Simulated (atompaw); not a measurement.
**Logarithmic derivatives: Al (Z = 13), PAW (atompaw)**

aluminium, PAW, made with atompaw 4.2.0.5 (LDA (PW92), scalar-relativistic). Core [Ne], reference 3s1 3p0 (charge +2). Waves: 3s (bound): rc 2.70 bohr; 3s channel at 0.65 Ry: rc 1.40 bohr; 3p (bound, empty): rc 2.70 bohr; 3p channel at 1.55 Ry: rc 2.70 bohr; 3d channel at 0.05 Ry: rc 2.15 bohr; 3d channel at 2.75 Ry: rc 2.70 bohr. Local part: bessel scheme, radius 2.50 bohr. Core correction: smooth core density matched at 2.50 bohr. Augmentation charge: sinc compensation charge, radius 2.65 bohr; PAW radius 2.70 bohr; waves and projectors: custom polynom2 7 10 vanderbiltortho.

The phase is arctan(r·u′/u) with u = r·R(r), unwrapped; energies in Ry, scanned from -4 to 5 Ry. A pole is an energy at which the radial function vanishes at the test radius. The pseudo phase is shifted by a multiple of π to meet the all-electron one at the reference energy, and phase errors are pseudo minus all-electron; the curves can meet again beyond the range given. Levels narrower than the energy grid can be missing from the lists of poles.

A narrow feature of the pseudo curve, probably an extra level, lies near -1.48 Ry in the s channel; the grid steps over it, so the window and error are not given (n/a).

Q: For each channel, where are the poles, and over which energies does the pseudopotential scatter like the atom?

A:

```json
{"channel": "s", "radius (bohr)": "2.72", "reference energy (Ry)": "-1.76", "poles, all-electron": "-0.88", "poles, pseudo": "-0.85", "unbroken range about the reference energy with phases within 0.05 rad": "n/a", "phase error 1 Ry above the reference energy (rad)": "n/a"}
{"channel": "p", "radius (bohr)": "2.72", "reference energy (Ry)": "-1.28", "poles, all-electron": "-0.11", "poles, pseudo": "-0.11", "unbroken range about the reference energy with phases within 0.05 rad": "below 2.6", "phase error 1 Ry above the reference energy (rad)": "+0.001"}
{"channel": "d", "radius (bohr)": "2.72", "reference energy (Ry)": "0.05", "poles, all-electron": "0.68", "poles, pseudo": "0.68", "unbroken range about the reference energy with phases within 0.05 rad": "the whole range", "phase error 1 Ry above the reference energy (rad)": "+0.000"}
```

Note: ghost state, extra bound levels that the all-electron valence spectrum of the same l lacks: s at -19.4 eV. A true bound ghost makes a file unfit for plane-wave use.

Phases in the p channel:

```
E (Ry)  all-electron  pseudo
 -4.00         1.327   1.330
 -3.76         1.313   1.315
 -3.52         1.296   1.298
 -3.28         1.275   1.278
 -3.04         1.249   1.251
 -2.80         1.215   1.217
 -2.56         1.167   1.170
 -2.32         1.098   1.101
 -2.08         0.987   0.990
 -1.84         0.782   0.784
 -1.60         0.344   0.346
 -1.36        -0.426  -0.426
 -1.12        -1.002  -1.002
 -0.88        -1.273  -1.272
 -0.64        -1.413  -1.412
 -0.40        -1.500  -1.499
 -0.16        -1.561  -1.560
  0.08        -1.609  -1.608
  0.32        -1.650  -1.649
  0.56        -1.689  -1.688
  0.80        -1.728  -1.727
  1.04        -1.771  -1.770
  1.28        -1.822  -1.821
  1.52        -1.887  -1.887
  1.76        -1.980  -1.980
  2.00        -2.126  -2.123
  2.24        -2.386  -2.375
  2.48        -2.876  -2.840
  2.72        -3.538  -3.480
  2.96        -3.996  -3.948
  3.20        -4.236  -4.199
  3.44        -4.371  -4.341
  3.68        -4.455  -4.430
  3.92        -4.513  -4.491
  4.16        -4.556  -4.535
  4.40        -4.589  -4.569
  4.64        -4.616  -4.596
  4.88        -4.638  -4.619
```

The atompaw run behind this took 0.89 s on one thread (processor not recorded).
